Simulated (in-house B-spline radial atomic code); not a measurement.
Orbital energies and mean radii along the 13-electron series, configuration [Ne] 3s2 3p1. The effective charge is n√(-2ε), a non-relativistic measure. Computed with a radial B-spline atomic code at the basis-set limit: Dirac-Hartree-Fock, average of the configuration, finite nuclei.

For ions that NIST doesn't list, the configuration is carried over from the isoelectronic series.

| ion | Z | energy of 1s1/2 (Eh) | mean radius of 1s1/2 (bohr) | energy of 3p1/2 (Eh) | mean radius of 3p1/2 (bohr) | energy of 3s1/2 (Eh) | mean radius of 3s1/2 (bohr) | effective charge of 1s1/2 |
| --- | --- | --- | --- | --- | --- | --- | --- | --- |
| Sg93+ | 106 | -6481.08 | 0.010868 | -620.16 | 0.10199 | -630.66 | 0.11051 | 113.85 |
| Bh94+ | 107 | -6640.39 | 0.010687 | -636.27 | 0.10036 | -646.9 | 0.10883 | 115.24 |
| Hs95+ | 108 | -6803.28 | 0.010509 | -652.74 | 0.098757 | -663.5 | 0.10717 | 116.65 |
| Mt96+ | 109 | ? | ? | ? | ? | ? | ? | ? |
| Ds97+ | 110 | ? | ? | ? | ? | ? | ? | ? |
| Rg98+ | 111 | -7313.15 | 0.009985 | -704.5 | 0.094055 | -715.53 | 0.10234 | 120.94 |
| Cn99+ | 112 | -7490.93 | 0.0098137 | -722.58 | 0.092521 | -733.67 | 0.10076 | 122.4 |
| Fl101+ | 114 | -7859.03 | 0.0094755 | -760.11 | 0.089498 | -771.23 | 0.097674 | 125.37 |
| Mc102+ | 115 | -8049.86 | 0.0093082 | -779.59 | 0.088007 | -790.7 | 0.096153 | 126.88 |
| Lv103+ | 116 | ? | ? | ? | ? | ? | ? | ? |
| Ts104+ | 117 | -8445.12 | 0.0089781 | -820.1 | 0.085062 | -831.02 | 0.093164 | 129.96 |
| Og105+ | 118 | -8650.21 | 0.0088148 | -841.17 | 0.083606 | -851.93 | 0.091692 | 131.53 |

**Question.** Fill in the row of Mt96+.

**Answer.** energy of 1s1/2 (Eh): -6969.3; mean radius of 1s1/2 (bohr): 0.010333; energy of 3p1/2 (Eh): -669.59; mean radius of 3p1/2 (bohr): 0.097172; energy of 3s1/2 (Eh): -680.45; mean radius of 3s1/2 (bohr): 0.10554; effective charge of 1s1/2: 118.06.

**Question.** Fill in the row of Ds97+.

**Answer.** energy of 1s1/2 (Eh): -7139.16; mean radius of 1s1/2 (bohr): 0.010158; energy of 3p1/2 (Eh): -686.84; mean radius of 3p1/2 (bohr): 0.095605; energy of 3s1/2 (Eh): -697.79; mean radius of 3s1/2 (bohr): 0.10393; effective charge of 1s1/2: 119.49.

**Question.** Fill in the row of Lv103+.

**Answer.** energy of 1s1/2 (Eh): -8245; mean radius of 1s1/2 (bohr): 0.0091427; energy of 3p1/2 (Eh): -799.58; mean radius of 3p1/2 (bohr): 0.086529; energy of 3s1/2 (Eh): -810.61; mean radius of 3s1/2 (bohr): 0.094651; effective charge of 1s1/2: 128.41.

**Question.** How does the screening of 1s1/2 change?

**Answer.** Z less the effective charge goes from -7.85 at Z = 106 to -13.53 at Z = 118.

Cost: 12 timed runs behind this needed 0.31 to 0.75 s of wall time each (median 0.43 s), on one thread (processor not recorded).
